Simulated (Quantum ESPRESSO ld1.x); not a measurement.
ld1.x (Quantum ESPRESSO 7.5) input

```
 &input
    atom='Am',
    iswitch=1,
    rel=1,
    lsd=1,
    dft='SLA-VWN',
    config='[Ar] 3d2',
    verbosity='high',
    prefix='ld1',
    max_out_wfc=37,
    file_charge='ld1.rho',
 /
```

Command: `OMP_NUM_THREADS=1 ld1.x < ld1.in > ld1.out`

Output:

```
     Program LD1 v.7.5 starts

     --------------------------- All-electron run ----------------------------

     scalar relativistic calculation

     atomic number is 95.00
     dft =SLA-VWN   lsd =1 sic =0 latt =0  beta=0.20 tr2=1.0E-14
     Exchange-correlation= SLA-VWN
                           (   1   2   0   0   0   0   0)
     mesh =2145 r(mesh) =  99.29777 a.u. xmin = -8.00 dx = 0.00800
     1 Ry =  13.60569312 eV, c = 137.03599908

     n l     nl                  e(Ry)          e(Ha)          e(eV)
     1 0     1S 1( 1.00)   -9696.039114263   -4848.019557131-131921.3326972
     2 0     2S 1( 1.00)   -2202.966488039   -1101.483244019 -29972.8859965
     2 1     2P 1( 3.00)   -1890.393146563    -945.196573281 -25720.1090339
     3 0     3S 1( 1.00)    -851.832834375    -425.916417187 -11589.7761366
     3 1     3P 1( 3.00)    -762.955870367    -381.477935184 -10380.5434386
     3 2     3D 1( 2.00)    -701.742222736    -350.871111368  -9547.6893340
     1 0     1S 2( 1.00)   -9696.006152945   -4848.003076473-131920.8842356
     2 0     2S 2( 1.00)   -2201.914250853   -1100.957125426 -29958.5695803
     2 1     2P 2( 3.00)   -1889.464577357    -944.732288678 -25707.4752063
     3 0     3S 2( 1.00)    -850.495395798    -425.247697899 -11571.5793577
     3 1     3P 2( 3.00)    -761.666924702    -380.833462351 -10363.0064394
     3 2     3D 2( 0.00)    -700.144140757    -350.072070378  -9525.9463210

     final scf error:  4.5E-16 reached in  20 iterations

     Etot =  -47340.868763 Ry,  -23670.434381 Ha, -644105.332562 eV
     Total magnetization:    2.00 Bohr mag.

     Ekin =   58821.730432 Ry,   29410.865216 Ha,  800310.413226 eV
     Encl = -110354.547574 Ry,  -55177.273787 Ha,-1501450.109013 eV
     Eh   =    4688.830430 Ry,    2344.415215 Ha,   63794.787937 eV
     Exc  =    -496.882051 Ry,    -248.441026 Ha,   -6760.424711 eV

     normalization and overlap integrals

     s(1S/1S) =  1.000000  <r> =   0.0130  <r2> =    0.0002  r(max) =   0.0076
     s(1S/2S) = -0.059094
     s(1S/3S) = -0.027018
     s(2S/2S) =  1.000000  <r> =   0.0542  <r2> =    0.0035  r(max) =   0.0459
     s(2S/3S) = -0.017987
     s(2P/2P) =  1.000000  <r> =   0.0509  <r2> =    0.0032  r(max) =   0.0394
     s(2P/3P) = -0.013523
     s(3S/3S) =  1.000000  <r> =   0.1343  <r2> =    0.0206  r(max) =   0.1267
     s(3P/3P) =  1.000000  <r> =   0.1369  <r2> =    0.0217  r(max) =   0.1288
     s(3D/3D) =  1.000000  <r> =   0.1226  <r2> =    0.0174  r(max) =   0.1037
     s(1S/1S) =  1.000000  <r> =   0.0130  <r2> =    0.0002  r(max) =   0.0076
     s(1S/2S) = -0.059114
     s(1S/3S) = -0.026987
     s(2S/2S) =  1.000000  <r> =   0.0542  <r2> =    0.0035  r(max) =   0.0459
     s(2S/3S) = -0.017977
     s(2P/2P) =  1.000000  <r> =   0.0509  <r2> =    0.0032  r(max) =   0.0394
     s(2P/3P) = -0.013513
     s(3S/3S) =  1.000000  <r> =   0.1343  <r2> =    0.0206  r(max) =   0.1267
     s(3P/3P) =  1.000000  <r> =   0.1370  <r2> =    0.0217  r(max) =   0.1288
     s(3D/3D) =  1.000000  <r> =   0.1227  <r2> =    0.0174  r(max) =   0.1037

     ------------------------ End of All-electron run ------------------------
```

Run on one thread of a shared host, so times are rough (Intel(R) Xeon(R) Processor @ 2.60GHz): 0.63 s of CPU time, 0.89 s wall, 20 iterations on 2145 mesh points.
